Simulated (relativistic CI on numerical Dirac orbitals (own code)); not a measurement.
**Calculated levels, Pa⁵⁹⁺**

Calculated at this level of theory: Dirac-Coulomb-Breit CI, separate exchange-only KLI orbitals for each configuration, QED by a radiative potential, unscaled Slater integrals (own radial code, finite nucleus).

Configurations in the expansion (outside the closed core [Ar] 3d10): 4s²4p², 4s4p³, 4s²4p4d, 4p⁴, 4s²4d², 4s²4p4f, 4s4p²4d, 4s²4f², 4s4p²4f, 4p²4d², 4s²4d4f, 4p³4d, 4s4p4d², 4p²4f², 4p³4f, 4s4p4d4f, 4s4p4f², 4p²4d4f, 4s²4d5s, 4s²4p5s, 4s²4f5s, 4s²4p5p, 4p³5s, 4s4p4d5s, 4s²4p5d, 4s4p²5s, 4s4p4f5s, 4p²4d5s, 4s²4p5f, 4s4p²5p, 4s²4p5g, 4p²4f5s, 4s4p²5d, 4s²5s², 4s4p²5f, 4s²4p6s. Levels of other configurations are missing.

The lowest level is 4s²4p² ³P0, with 68 % of that term; Hund's rules for 4s²4p² give ³P with J = 0, in agreement.

```
No.    Configuration  Term  J   E (eV)    %  Landé g       jj configuration (%)
  1           4s²4p²    ³P  0    0.000   68                       4p1/2^2 (100)
  2           4s²4p²    ³P  1  287.310  100    1.493          4p1/2 4p3/2 (100)
  3           4s²4p²    ¹D  2  293.098   65    1.164           4p1/2 4p3/2 (99)
  4       4s4p³(2P°)   ³P°  2  431.051   48    1.522              4s 4p3/2 (98)
  5       4s4p³(2D°)   ³D°  1  451.232   31    1.100              4s 4p3/2 (94)
  6          4s²4p4d   ³F°  2  501.906   75    0.755           4p1/2 4d3/2 (99)
  7          4s²4p4d   ³D°  1  529.045   49    0.846           4p1/2 4d3/2 (94)
  8          4s²4p4d   ³P°  2  575.778   47    1.287           4p1/2 4d5/2 (98)
  9          4s²4p4d   ³F°  3  577.011   50    1.108           4p1/2 4d5/2 (99)
 10           4s²4p²    ³P  2  584.885   65    1.318               4p3/2^2 (99)
 11           4s²4p²    ¹S  0  597.456   68                        4p3/2^2 (99)
 12  4s4p²(1S)<2S>4d    ³D  1  647.674   45    0.454      4s 4p1/2^2 4d3/2 (99)
 13  4s4p²(1S)<2S>4d    ³D  2  653.128   30    1.125      4s 4p1/2^2 4d3/2 (98)
 14       4s4p³(2D°)   ³D°  2  712.299   49    1.548      4s 4p1/2 4p3/2^2 (98)
 15  4s4p²(1S)<2S>4d    ³D  3  717.920   36    1.341      4s 4p1/2^2 4d5/2 (98)
 16       4s4p³(2D°)   ³D°  3  724.877   97    1.319      4s 4p1/2 4p3/2^2 (97)
 17  4s4p²(3P)<4P>4d    ³F  2  729.128   27    1.032      4s 4p1/2^2 4d5/2 (97)
 18       4s4p³(2P°)   ³P°  0  732.566   95               4s 4p1/2 4p3/2^2 (95)
 19       4s4p³(2P°)   ³P°  1  743.647   44    1.298      4s 4p1/2 4p3/2^2 (95)
 20       4s4p³(2D°)   ¹D°  2  745.576   70    1.084      4s 4p1/2 4p3/2^2 (91)
 21       4s4p³(4S°)   ³S°  1  747.901   37    1.342      4s 4p1/2 4p3/2^2 (98)
 22          4s²4p4f    ³G  3  806.914   72    0.818           4p1/2 4f5/2 (98)
 23          4s²4p4d   ³D°  2  812.209   49    1.051           4p3/2 4d3/2 (91)
 24          4s²4p4d   ³F°  3  814.181   47    1.083           4p3/2 4d3/2 (96)
 25          4s²4p4d   ³P°  0  814.662   95                    4p3/2 4d3/2 (95)
 26          4s²4p4d   ³P°  1  814.712   54    1.101           4p3/2 4d3/2 (95)
 27          4s²4p4f    ³F  2  815.496   46    0.876           4p1/2 4f5/2 (98)
 28          4s²4p4f    ³D  3  830.416   52    1.196           4p1/2 4f7/2 (98)
 29          4s²4p4f    ³G  4  830.705   42    1.079           4p1/2 4f7/2 (99)
 30          4s²4p4d   ³F°  4  857.328   99    1.242           4p3/2 4d5/2 (99)
 31          4s²4p4d   ³P°  2  864.888   44    1.231           4p3/2 4d5/2 (97)
 32          4s²4p4d   ³D°  3  881.877   62    1.205           4p3/2 4d5/2 (96)
 33          4s²4p4d   ¹P°  1  886.252   63    1.069           4p3/2 4d5/2 (97)
 34              4p⁴    ³P  2  888.403   58    1.301               4p3/2^2 (86)
 35              4p⁴    ¹S  0  899.531   55                        4p3/2^2 (85)
 36  4s4p²(3P)<4P>4d    ⁵D  0  921.702   81           4s 4p1/2 4p3/2 4d3/2 (94)
 37  4s4p²(3P)<4P>4d    ⁵D  1  921.882   51    1.129  4s 4p1/2 4p3/2 4d3/2 (99)
 38  4s4p²(3P)<4P>4d    ⁵F  2  922.799   43    1.080  4s 4p1/2 4p3/2 4d3/2 (94)
 39  4s4p²(3P)<4P>4d    ⁵F  3  926.670   43    1.130  4s 4p1/2 4p3/2 4d3/2 (97)
 40  4s4p²(1D)<2D>4d    ³G  4  938.353   31    1.160  4s 4p1/2 4p3/2 4d3/2 (95)
 41  4s4p²(3P)<2P>4d    ³F  2  948.459   64    0.915  4s 4p1/2 4p3/2 4d3/2 (93)
 42  4s4p²(3P)<4P>4d    ³D  3  953.146   31    1.237  4s 4p1/2 4p3/2 4d3/2 (94)
 43  4s4p²(1D)<2D>4d    ³P  1  954.188   21    1.354  4s 4p1/2 4p3/2 4d3/2 (98)
 44  4s4p²(1S)<2S>4f   ³F°  2  954.497   44    0.638      4s 4p1/2^2 4f5/2 (99)
 45  4s4p²(1D)<2D>4d    ³D  2  955.569   30    1.382  4s 4p1/2 4p3/2 4d3/2 (94)
```

Energies count from the lowest computed level; ° marks odd parity. Percentages are summed over parent terms; the parents shown are those of the largest component, closed shells are left out there, and <> holds an intermediate term. Filled j subshells are mostly left out of the jj labels.

The mean weight of the leading LS term, summed over parents, in these 45 levels is 55 %, and that of the leading jj configuration (from the same eigenvectors) 96 %, so jj coupling describes them better and the LS labels are nominal.

At this charge energies of transitions that change n are usually good to better than 1 %, and those within a shell (Δn = 0) to a few per cent.

LS names give the leading component of a level, which can be under half, so a name can repeat, a term be missing and a line seem to break the LS rules.

Timing: the calculation behind this took 2.9 s (wall time) on one thread (processor not recorded).
